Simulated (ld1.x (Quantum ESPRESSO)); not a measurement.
An odd input for ld1.x (Quantum ESPRESSO) 7.5 (Ho (Z = 67))

Command:

```bash
ld1.x < Ho.in > Ho.out
```

Input:

```
&input
   title='Ho', zed=67., rel=2, dft='PZ', iswitch=3,
   config='[Xe] 4f11 5d0 6s1.5 6p0.5', rel_dist='average',
   nld=7, rlderiv=4.10, eminld=-6.0, emaxld=5.0, deld=0.02
 /
 &inputp
   pseudotype=5, tm=.false., rho0=0.01, lloc=0,
   nlcc=.true., rcore=1.05,
   file_pseudopw='Ho.UPF', file_wfcaegen='ae.wfc', file_wfcncgen='nc.wfc', file_beta='beta', file_chi='chi'
 /
4
5P  2  1   6.00   0.00  2.20  2.20  0.0
5D  3  2   0.00   0.00  3.80  3.80  0.0
4F  4  3  11.00   0.00  1.20  1.20  0.0
5S  1  0   2.00   0.00  1.80  1.80  0.0
 &test
   configts(1)='4f11 5s2 5p6 5d0 6s1.5 6p0.5'
 /
```

This is an input that runs to its end, with one change: pseudotype changed from 2 to 5. The unchanged file is no sound one. A Bessel basis up to 400 Ry misses an occupied level by 0.27 Ry, so cutoffs and ghosts were not judged. The potential misses its own reference levels by up to 0.4 eV. ld1.x takes every shell without a wave as core, so the model core holds the 6p, 6s electrons as well and exchange and correlation see them twice. This cancels in the reference configuration, but the file is broken for other ones, and its errors say nothing about a proper core correction.

Task: How does the run end?

Result: The program refuses the input: "ld1_readin: specify correct pseudotype".

```
Program LD1 v.7.5

 %%%%%%%%%%%%%%%%%%%%%%%%%%%%%%%%%%%%%%%%%%%%%%%%%%%%%%%%%%%%%%%%%%%%%%%%%%%%%%
     Error in routine ld1_readin (1):
     specify correct pseudotype
 %%%%%%%%%%%%%%%%%%%%%%%%%%%%%%%%%%%%%%%%%%%%%%%%%%%%%%%%%%%%%%%%%%%%%%%%%%%%%%

     stopping ...
```
